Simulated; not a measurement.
Results of a calculation; reference values are marked as such.
Db XV, configuration [Rn] 5f2 6d1 7s2 (not the ground configuration).

Code: a radial shooting solver on a logarithmic mesh with Libxc functionals. Model: scalar-relativistic Kohn-Sham, PBE, spin-polarised, spherical densities, finite nucleus; open shells are filled with parallel spins first (spin-orbit coupling, left out, can overturn this in heavy ions); Fermi nuclear charge, rms radius 5.96 fm (estimated from 0.836 A^(1/3) + 0.57 fm).

Energy parts (Ry):
part                        energy
total                  -78742.4934
kinetic                 99167.6996
electron-nucleus      -203110.5136
Hartree                 26375.7285
exchange-correlation    -1175.4079

Orbitals (lengths in bohr, moments of r in powers of bohr; <r^-3> diverges for s and p1/2):
1s down: occ. 1; eigenvalue (Ry) -11904.30
1s up: occ. 1; eigenvalue (Ry) -11904.30
2s up: occ. 1; eigenvalue (Ry) -2369.852
2s down: occ. 1; eigenvalue (Ry) -2369.843
2p up: occ. 3; eigenvalue (Ry) -1862.973; <r^-3> 85330
2p down: occ. 3; eigenvalue (Ry) -1862.965; <r^-3> 85330
3s up: occ. 1; eigenvalue (Ry) -642.0714
3s down: occ. 1; eigenvalue (Ry) -642.0262
3p up: occ. 3; eigenvalue (Ry) -505.3249; <r^-3> 21840
3p down: occ. 3; eigenvalue (Ry) -505.2756; <r^-3> 21850
3d up: occ. 5; eigenvalue (Ry) -410.4744; <r^-3> 2101
3d down: occ. 5; eigenvalue (Ry) -410.4322; <r^-3> 2102
4s up: occ. 1; eigenvalue (Ry) -194.3105
4s down: occ. 1; eigenvalue (Ry) -194.2790
4p up: occ. 3; eigenvalue (Ry) -149.8144; <r^-3> 6175
4p down: occ. 3; eigenvalue (Ry) -149.7878; <r^-3> 6174
4d up: occ. 5; eigenvalue (Ry) -113.6328; <r^-3> 555.9
4d down: occ. 5; eigenvalue (Ry) -113.6016; <r^-3> 555.9
4f up: occ. 7; eigenvalue (Ry) -78.39819; <r^-3> 130.1
4f down: occ. 7; eigenvalue (Ry) -78.35166; <r^-3> 130.1
5s up: occ. 1; eigenvalue (Ry) -64.85506
5s down: occ. 1; eigenvalue (Ry) -64.71600
5p up: occ. 3; eigenvalue (Ry) -49.92931; <r^-3> 1762
5p down: occ. 3; eigenvalue (Ry) -49.76524; <r^-3> 1766
5d up: occ. 5; eigenvalue (Ry) -36.63269; <r^-3> 144.5
5d down: occ. 5; eigenvalue (Ry) -36.45847; <r^-3> 144.7
6s up: occ. 1; eigenvalue (Ry) -26.08290
6s down: occ. 1; eigenvalue (Ry) -25.93055
5f up: occ. 2; eigenvalue (Ry) -23.86646; <r^-3> 27.14
5f down: occ. 0; eigenvalue (Ry) -23.69043; <r^-3> 27.16
6p up: occ. 3; eigenvalue (Ry) -20.97677; <r^-3> 524.1
6p down: occ. 3; eigenvalue (Ry) -20.83594; <r^-3> 522.3
6d up: occ. 1; eigenvalue (Ry) -16.16682; <r^-3> 41.03
6d down: occ. 0; eigenvalue (Ry) -16.04231; <r^-3> 40.75
7s up: occ. 1; eigenvalue (Ry) -13.56199
7s down: occ. 1; eigenvalue (Ry) -13.48343
6f up: occ. 0; eigenvalue (Ry) -11.63942; <r^-3> 7.458
6f down: occ. 0; eigenvalue (Ry) -11.54468; <r^-3> 7.355
7p up: occ. 0; eigenvalue (Ry) -11.48364; <r^-3> 203.7
7p down: occ. 0; eigenvalue (Ry) -11.42577; <r^-3> 201.3

The highest occupied level is 7s down at -183.45 eV. The configuration is held as typed, so some empty levels lie below it. Spin moment in Bohr magnetons: 3. The electron density at the nucleus is 2.138e+07 e/bohr^3 (large components only). The spin density at the nucleus is -21.41 e/bohr^3 (1s -0.33, 2s -9.40, 3s -28.43, 4s 29.68, 5s -77.71, 6s 22.04, 7s 42.74). The density falls to 0.001 e/bohr^3 at r = 2.85 bohr. Summed over all electrons, <r^2> = 29.97 bohr^2, which gives a Langevin (diamagnetic) susceptibility term of -23.7 x 10^-6 cm^3/mol.

Run time: the run behind this took 0.52 s of wall time on one thread (processor not recorded).
